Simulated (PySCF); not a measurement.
# Which orbitals make which state

Species: C7H15B.
Numbering: `[CH3:1][CH2:2][B:3]1[CH2:4][CH2:5][CH2:6][CH2:7][CH2:8]1` (hydrogens: H9, H10, H11 on C1; H12, H13 on C2; H14, H15 on C4; H16, H17 on C5; H18, H19 on C6; H20, H21 on C7; H22, H23 on C8)

Structure used (PBE0-D3(BJ)/def2-SVP), in Å, numbered top down from 1:
```
atom  x, y, z in Å
C1     3.5996    1.0958    0.0849
C2     2.6384    0.0759   -0.5122
B3     1.1093    0.1708   -0.1500
C4     0.1959   -1.1061   -0.2774
C5    -1.3044   -0.8396   -0.3992
C6    -1.7707    0.2706    0.5379
C7    -1.0596    1.5917    0.2622
C8     0.4582    1.4860    0.4205
H9     3.6516    1.0031    1.1817
H10    3.2854    2.1284   -0.1325
H11    4.6252    0.9789   -0.3000
H12    2.6180    0.1845   -1.6199
H13    3.0064   -0.9551   -0.3609
H14    0.3991   -1.6269    0.6853
H15    0.5593   -1.8111   -1.0449
H16   -1.8854   -1.7592   -0.2151
H17   -1.5376   -0.5414   -1.4378
H18   -2.8610    0.4062    0.4461
H19   -1.5878   -0.0332    1.5861
H20   -1.2933    1.9032   -0.7722
H21   -1.4688    2.3839    0.9114
H22    0.7151    1.4229    1.5022
H23    0.9715    2.4005    0.0794
```

Level of theory: TDDFT wB97X-D/def2-SVPD, vertical, gas phase, core orbitals frozen in the response (PySCF 2.14.0, density-fitted response routines).

Orbital energies (eV): HOMO-3 -11.16, HOMO-2 -10.77, HOMO-1 -9.72, HOMO -9.49, LUMO 1.64, LUMO+1 1.96, LUMO+2 2.85.

Task: Among the lowest singlets, which states do these configurations lead, and at what energies: HOMO→LUMO+2, HOMO-1→LUMO, HOMO-3→LUMO, HOMO→LUMO, HOMO-2→LUMO, HOMO→LUMO+1, HOMO-1→LUMO+1?

Result: 

```tsv
state	leading configuration	weight	Δε (eV)	E (eV)	E − Δε (eV)	f	other configurations
S1	HOMO→LUMO	0.76	11.13	6.06	-5.08	0.0017	H→L+1 (17%)
S2	HOMO-1→LUMO	0.74	11.36	6.27	-5.09	0.0017	H-1→L+1 (18%)
S3	HOMO→LUMO+1	0.70	11.45	7.54	-3.91	0.0097	H→L (20%)
S4	HOMO-1→LUMO+1	0.71	11.68	7.71	-3.97	0.0081	H-1→L (19%)
S5	HOMO-2→LUMO	0.86	12.41	8.13	-4.28	0.019	–
S6	HOMO-3→LUMO	0.72	12.80	8.32	-4.48	0.011	–
S8	HOMO→LUMO+2	0.67	12.34	8.52	-3.82	0.015	H→L+4 (9%)
```

E − Δε runs from -5.09 to -3.82 eV. By orbital difference alone the order would be S1, S2, S3, S4, S8, S5, S6. Δε is the difference of the two orbital energies.

H and L stand for HOMO and LUMO. The other states: S7 8.37 eV, f 0.038, H-4→L (78%); S9 8.55 eV, f 0.033, H→L+3 (63%), H-1→L+2 (12%); S10 8.64 eV, f 0.0078, H-5→L (48%), H→L+4 (18%), H-6→L (11%).

Triplets (Tamm–Dancoff): T1 5.63 eV, H→L (72%), H→L+1 (18%); T2 5.87 eV, H-1→L (69%), H-1→L+1 (20%); T3 7.44 eV, H→L+1 (67%), H→L (21%); T4 7.59 eV, H-1→L+1 (62%), H-1→L (21%).

Summed over the main configurations (up to three a state, each over 8%) of all 10 singlets, the electron leaves HOMO with weight 3.39, HOMO-1 with weight 1.94, HOMO-2 with weight 0.86 and HOMO-4 with weight 0.78.

All these states lie below the vertical ionisation energy of 9.60 eV (ΔSCF).

One conformer stands for the species.

The TDDFT wB97X-D/def2-SVPD run behind this (23 atoms in its input) needed 7.8 min (wall time) on one thread of Intel Xeon at 2.7 GHz, with a peak memory of 1.4 GiB. The host was shared with other jobs.
